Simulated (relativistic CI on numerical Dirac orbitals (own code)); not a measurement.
# Level scheme of Mc114+

Calculated at this level of theory: Dirac equation for one electron, model QED (radiative potential, 1s self-energy scaled to tabulated hydrogen-like ionisation energies) (own radial code, finite nucleus).

Configuration list: 1s, 2s, 2p, 3s, 3p, 3d, 4s, 4p, 4d, 4f, 5s, 5p, 5d, 5f, 5g, 6s, 6p, 6d. Levels of other configurations are missing.

The lowest level is 1s ²S1/2, with 100 % of that term; Hund's rules for 1s give ²S with J = 1/2, in agreement.

```
No.  Configuration  Term    J  E (eV)    %  Landé g  Lifetime (s)
  1             1s    ²S  1/2       0  100    1.408              
  2             2p   ²P°  1/2  168251  100    0.505      8.64e-18
  3             2s    ²S  1/2  168778  100    1.843              
  4             2p   ²P°  3/2  182970  100    1.236      1.15e-17
  5             3p   ²P°  1/2  204434  100    0.599      3.52e-17
  6             3s    ²S  1/2  204585  100    1.936      2.15e-16
  7             3d    ²D  3/2  208806  100    0.755      6.46e-17
  8             3p   ²P°  3/2  208815  100    1.290      3.54e-17
  9             3d    ²D  5/2  209699  100    1.159      8.42e-17
 10             4p   ²P°  1/2  216370  100    0.630      8.88e-17
 11             4s    ²S  1/2  216431  100    1.967      3.77e-16
 12             4d    ²D  3/2  218168  100    0.775      1.44e-16
 13             4p   ²P°  3/2  218171  100    1.309      8.12e-17
 14             4f   ²F°  5/2  218549  100    0.834      3.62e-16
 15             4d    ²D  5/2  218550  100    1.177      1.89e-16
 16             4f   ²F°  7/2  218724  100    1.121      3.96e-16
 17             5p   ²P°  1/2  221611  100    0.644      1.80e-16
 18             5s    ²S  1/2  221641  100    1.980      6.58e-16
 19             5d    ²D  3/2  222509  100    0.784      2.73e-16
 20             5p   ²P°  3/2  222511  100    1.318      1.56e-16
 21             5f   ²F°  5/2  222705  100    0.842      6.81e-16
 22             5d    ²D  5/2  222706  100    1.186      3.60e-16
 23             5g    ²G  7/2  222795  100    0.874      1.25e-15
 24             5f   ²F°  7/2  222795  100    1.129      7.49e-16
 25             5g    ²G  9/2  222848  100    1.097      1.30e-15
 26             6p   ²P°  1/2  224348  100    0.651      3.19e-16
 27             6s    ²S  1/2  224364  100    1.987      1.08e-15
 28             6d    ²D  3/2  224858  100    0.789      4.64e-16
 29             6p   ²P°  3/2  224859  100    1.323      2.68e-16
 30             6d    ²D  5/2  224971  100    1.190      6.11e-16
```

Energies count from the lowest computed level; ° marks odd parity; lifetimes are radiative, by E1, M1, E2, M2 decay to levels of this space only; some are left blank where a channel outside the calculation adds to the decay or the decay crosses a small, uncertain gap.

A run of the calculation behind this took 1.7 s of wall time on one thread (processor not recorded).
